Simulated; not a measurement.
Reactions of CH₃ClGeO, SMILES `[Cl][GeH]1[CH2][O]1`.

Computed with an electronic-structure code on PBE0-D4/def2-TZVP structures; ΔE is electronic, products minus reactants. CCSD(T)/CBS is the MP2 limit (def2-TZVPP, def2-QZVPP) plus CCSD(T) − MP2 in def2-TZVPP, frozen cores. This one scheme is used for every species. Functionals use def2-TZVPP. For Ge outer-core shells are correlated without core-valence functions, which leaves a few kJ/mol of doubt a bond. Scalar relativity is left out up to krypton. Each species was taken in one conformer, which may not be the lowest. Close contacts that the SMILES don't draw, and that count in the energies: F···B 1.84 Å in `B[SiH2][SiH2]CF`; Cl···B 2.28 Å in `B[SiH2][SiH2]Cl`.

```
                                                                                     reaction  CCSD(T)/CBS(def2) (kJ/mol)
`[Cl][GeH]1[CH2][O]1` + `F[SiH2]O[SiH2][SiH3]` → `[SiH3][GeH]1[CH2][O]1` + `F[SiH2]O[SiH2]Cl`                         -75
                `[Cl][GeH]1[CH2][O]1` + `C=N[SiH2]NC` → `C=[N][GeH]1[CH2][O]1` + `CN[SiH2]Cl`                           ?
                       `[Cl][GeH]1[CH2][O]1` + `CB(C)CO` → `[OH][GeH]1[CH2][O]1` + `CB(C)CCl`                           7
      `[Cl][GeH]1[CH2][O]1` + `B[SiH2][SiH2]CF` → `F[CH2][GeH]1[CH2][O]1` + `B[SiH2][SiH2]Cl`                           0
`[Cl][GeH]1[CH2][O]1` + `[CH3][GeH2][SiH2]Cl` → `Cl[SiH2][GeH]1[CH2][O]1` + `[CH3][GeH2][Cl]`                         -18
                                 `[Cl][GeH]1[CH2][O]1` + SiH₄ → `[SiH3][GeH]1[CH2][O]1` + HCl                           ?
```

(1) Fill in the missing values. (An estimate is asked.)

Largest T1 diagnostic: 0.015, for `C=[N][GeH]1[CH2][O]1`.

## Answers

(1) Computed: `[Cl][GeH]1[CH2][O]1` + `C=N[SiH2]NC` → `C=[N][GeH]1[CH2][O]1` + `CN[SiH2]Cl`: -6.6 kJ/mol; `[Cl][GeH]1[CH2][O]1` + SiH₄ → `[SiH3][GeH]1[CH2][O]1` + HCl: +41.2 kJ/mol.

Wall-clock times of runs on species here (2 to 14 atoms): PBE0-D4/def2-TZVPP single point (18 runs), 0.2 to 5.5 s each; MP2/def2-QZVPP single point (16 runs), 9.5 to 49 s each; PBE0-D4/def2-TZVP relaxation (18 runs), 0.65 s to 2.4 min each; CCSD(T)/def2-TZVPP single point (18 runs), 0.25 s to 6.9 min each. They ran on 2 to 4 threads of various AMD EPYC, Arm Neoverse and Intel Xeon processors (where recorded). Some hosts were shared with other jobs. The program was a development build.
